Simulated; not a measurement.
Consider the redistribution: `C#C[SiH](Cl)Cl` + `C#C[CH](Cl)[SnH3]` → `C#C[Si](Cl)(Cl)C#C` + `Cl[CH2][SnH3]`.

Computed with an electronic-structure code on PBE0-D4/def2-TZVP structures; ΔE is electronic, products minus reactants. CCSD(T)/CBS adds triple-zeta CCSD(T) − MP2 to the extrapolated MP2 energy (def2 sets, frozen cores). Functionals use def2-TZVPP. def2 core potentials past Kr. For Sn outer-core shells are correlated without core-valence functions, which leaves a few kJ/mol of doubt a bond.

| level | ΔE (kJ/mol) | difference from CCSD(T)/CBS |
| --- | --- | --- |
| PBE-D4 | -48.1 | 10.4 |
| r2SCAN-D4 | -54.0 | 4.5 |
| PBE0-D4 | -50.9 | 7.6 |
| ωB97X-V | -54.4 | 4.1 |
| ωB97M-V | -56.5 | 2.0 |
| B2PLYP | -56.2 | 2.3 |
| PBE | -47.7 | 10.8 |
| r2SCAN | -53.7 | 4.8 |
| PBE0 | -50.5 | 8.0 |
| MP2/def2-TZVPP | -58.4 | 0.1 |
| SCS-MP2/def2-TZVPP | -59.1 | -0.6 |
| CCSD/def2-TZVPP | -58.5 | 0.0 |
| MP2/def2-QZVPP | -58.4 | 0.1 |
| SCS-MP2/def2-QZVPP | -59.3 | -0.8 |
| HF/CBS(def2) | -59.1 | -0.6 |
| CCSD/CBS(def2) | -58.7 | -0.2 |
| CCSD(T)/CBS | -58.5 | 0 |

Largest T1 diagnostic among the species: 0.013.

CCSD(T)/CBS has its own doubt, a few kJ/mol and more with outer-core shells, so smaller differences from it don't rank the levels.

Wall times of runs on species here (7 to 10 atoms): PBE-D4/def2-TZVPP single point (4 runs), 2.3 to 6 s each; PBE0-D4/def2-TZVP vibrational analysis (3 runs), 1.7 to 4.8 min each. They ran on 2 to 4 threads of Arm Neoverse V1 or Arm Neoverse V2 (where recorded). Some hosts were shared, and the program was a development build.
